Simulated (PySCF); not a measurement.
Isomers of C7H15NSi, mass 141.097 u with the commonest isotopes. Computed with PBE0/pcSseg-1 in PySCF (dipole) on a GFN2-xTB geometry, gas phase. One conformer each, none proved a minimum here; rigid rotors.

Question: Order these by radius of gyration √(Σ m r²/M), largest first.
A. `[CH3:1][C:2]#[C:3][C@@H:4]([SiH2:5][CH3:6])[N:7]([CH3:8])[CH3:9]` with C3–C4–Si5–C6 170°, C3–C4–N7–C8 -56°
B. `[CH3:1][CH2:2][CH2:3][NH:4][C@H:5]1[CH:6]=[CH:7][CH2:8][SiH2:9]1` with C1–C2–C3–N4 63°, C2–C3–N4–C5 178°, C3–N4–C5–C6 175°
C. `[CH3:1]/[C:2]([CH2:3][N:4]([CH3:5])[CH3:6])=[C:7]1\[CH2:8][SiH2:9]1` with C1–C2–C3–N4 61°, C2–C3–N4–C5 67°
D. `[CH3:1][Si@@H:2]([CH2:3][C:4]#[N:5])[C:6]([CH3:7])([CH3:8])[CH3:9]` with C1–Si2–C3–C4 69°
E. `[H]/[N:6]=[CH:5]/[C@H:4]([CH2:3][CH2:2][CH3:1])[C@@H:7]1[CH2:8][SiH2:9]1` with C1–C2–C3–C4 64°, C2–C3–C4–C5 61°, C3–C4–C5–N6 23°, C3–C4–C7–C8 -69°
F. `[CH2:1]=[N:2][SiH2:3][C@H:4]([CH3:5])[CH2:6][C:7](=[CH2:8])[CH3:9]` with C1–N2–Si3–C4 123°, N2–Si3–C4–C5 180°, Si3–C4–C6–C7 -171°, C4–C6–C7–C8 -100°
G. `[CH2:1]=[C:2]([CH3:3])[Si@H:4](/[CH:5]=[CH:6]\[CH3:7])[NH:8][CH3:9]` with C1–C2–Si4–C5 -121°, C2–Si4–C5–C6 -81°, C2–Si4–N8–C9 175°
H. `[CH3:1][CH2:2][C@@H:3]1[CH2:4][C@:5]1([SiH3:6])/[CH:7]=[N:8]\[CH3:9]` with C1–C2–C3–C4 -87°, C4–C5–C7–N8 60°

Answer: B (2.526 Å), F (2.497 Å), C (2.437 Å), A (2.410 Å), E (2.383 Å), H (2.330 Å), G (2.242 Å), D (2.184 Å).

Question: Order these by rotational constant B, smallest first.
A. `[CH2:1]=[C:2]([CH3:3])[Si@H:4](/[CH:5]=[CH:6]\[CH3:7])[NH:8][CH3:9]` with C1–C2–Si4–C5 -121°, C2–Si4–C5–C6 -81°, C2–Si4–N8–C9 175°
B. `[CH3:1][Si@@H:2]([CH2:3][C:4]#[N:5])[C:6]([CH3:7])([CH3:8])[CH3:9]` with C1–Si2–C3–C4 69°
C. `[CH3:1][C:2]#[C:3][C@@H:4]([SiH2:5][CH3:6])[N:7]([CH3:8])[CH3:9]` with C3–C4–Si5–C6 170°, C3–C4–N7–C8 -56°
D. `[H]/[N:6]=[CH:5]/[C@H:4]([CH2:3][CH2:2][CH3:1])[C@@H:7]1[CH2:8][SiH2:9]1` with C1–C2–C3–C4 64°, C2–C3–C4–C5 61°, C3–C4–C5–N6 23°, C3–C4–C7–C8 -69°
E. `[CH3:1][CH2:2][CH2:3][NH:4][C@H:5]1[CH:6]=[CH:7][CH2:8][SiH2:9]1` with C1–C2–C3–N4 63°, C2–C3–N4–C5 178°, C3–N4–C5–C6 175°
F. `[CH2:1]=[N:2][SiH2:3][C@H:4]([CH3:5])[CH2:6][C:7](=[CH2:8])[CH3:9]` with C1–N2–Si3–C4 123°, N2–Si3–C4–C5 180°, Si3–C4–C6–C7 -171°, C4–C6–C7–C8 -100°
G. `[CH3:1][CH2:2][C@@H:3]1[CH2:4][C@:5]1([SiH3:6])/[CH:7]=[N:8]\[CH3:9]` with C1–C2–C3–C4 -87°, C4–C5–C7–N8 60°

Answer: E (660.5 MHz), F (732.1 MHz), D (748.8 MHz), C (867.3 MHz), G (941.6 MHz), A (1018 MHz), B (1064 MHz).

Question: Order these by out-of-plane moment Σ m c² = (Ia + Ib − Ic)/2, smallest first.
A. `[CH3:1][Si@@H:2]([CH2:3][C:4]#[N:5])[C:6]([CH3:7])([CH3:8])[CH3:9]` with C1–Si2–C3–C4 69°
B. `[CH3:1]/[C:2]([CH2:3][N:4]([CH3:5])[CH3:6])=[C:7]1\[CH2:8][SiH2:9]1` with C1–C2–C3–N4 61°, C2–C3–N4–C5 67°
C. `[CH2:1]=[N:2][SiH2:3][C@H:4]([CH3:5])[CH2:6][C:7](=[CH2:8])[CH3:9]` with C1–N2–Si3–C4 123°, N2–Si3–C4–C5 180°, Si3–C4–C6–C7 -171°, C4–C6–C7–C8 -100°
D. `[CH3:1][CH2:2][C@@H:3]1[CH2:4][C@:5]1([SiH3:6])/[CH:7]=[N:8]\[CH3:9]` with C1–C2–C3–C4 -87°, C4–C5–C7–N8 60°
E. `[CH2:1]=[C:2]([CH3:3])[Si@H:4](/[CH:5]=[CH:6]\[CH3:7])[NH:8][CH3:9]` with C1–C2–Si4–C5 -121°, C2–Si4–C5–C6 -81°, C2–Si4–N8–C9 175°
F. `[CH3:1][CH2:2][CH2:3][NH:4][C@H:5]1[CH:6]=[CH:7][CH2:8][SiH2:9]1` with C1–C2–C3–N4 63°, C2–C3–N4–C5 178°, C3–N4–C5–C6 175°
G. `[CH3:1][C:2]#[C:3][C@@H:4]([SiH2:5][CH3:6])[N:7]([CH3:8])[CH3:9]` with C3–C4–Si5–C6 170°, C3–C4–N7–C8 -56°
H. `[CH3:1][C:2]#[C:3][C@@:4]([CH3:5])([NH:6][CH3:7])[SiH2:8][CH3:9]` with C3–C4–N6–C7 -64°, C3–C4–Si8–C9 179°
I. `[H]/[N:6]=[CH:5]/[C@H:4]([CH2:3][CH2:2][CH3:1])[C@@H:7]1[CH2:8][SiH2:9]1` with C1–C2–C3–C4 64°, C2–C3–C4–C5 61°, C3–C4–C5–N6 23°, C3–C4–C7–C8 -69°

Answer: F (23.23 u·Å²), C (41.65 u·Å²), B (56.07 u·Å²), G (58.33 u·Å²), D (65.74 u·Å²), I (67.32 u·Å²), H (70.79 u·Å²), E (100.40 u·Å²), A (103.80 u·Å²).

```csv
SMILES,point group,Ia (u·Å²),Ib (u·Å²),Ic (u·Å²),κ,μa (D),μb (D),μc (D)
C=C(C)[Si@H](/C=C\C)NC,C1,313.43,496.24,608.87,-0.52,0.65,0.24,0.90
C[Si@@H](CC#N)C(C)(C)C,C1,301.66,474.85,568.91,-0.55,2.17,2.17,1.98
CC#C[C@@H]([SiH2]C)N(C)C,C1,295.41,582.69,761.43,-0.61,0.76,0.52,0.17
[H]/N=C/[C@H](CCC)[C@@H]1C[SiH2]1,C1,193.39,674.92,733.68,-0.94,0.61,0.06,1.36
CC[C@@H]1C[C@]1([SiH3])/C=N\C,C1,294.88,536.73,700.14,-0.56,1.19,0.98,1.25
C/C(CN(C)C)=C1\C[SiH2]1,C1,217.32,676.86,782.05,-0.88,0.27,0.38,0.17
CC#C[C@@](C)(NC)[SiH2]C,C1,284.95,593.89,737.26,-0.70,0.94,0.26,0.14
C=N[SiH2][C@H](C)CC(=C)C,C1,231.01,690.32,838.03,-0.84,1.11,0.49,1.26
CCCN[C@H]1C=CC[SiH2]1,C1,158.46,765.18,877.18,-0.94,0.41,0.61,0.30
```

Time and hardware: 9 timed runs behind this (PBE0/pcSseg-1 NMR shielding; inputs of 24 atoms) took 57 s to 3.2 min of wall time each (median 96 s), on one thread of various Arm Neoverse and Intel Xeon processors. The hosts were shared, so the times are rough.
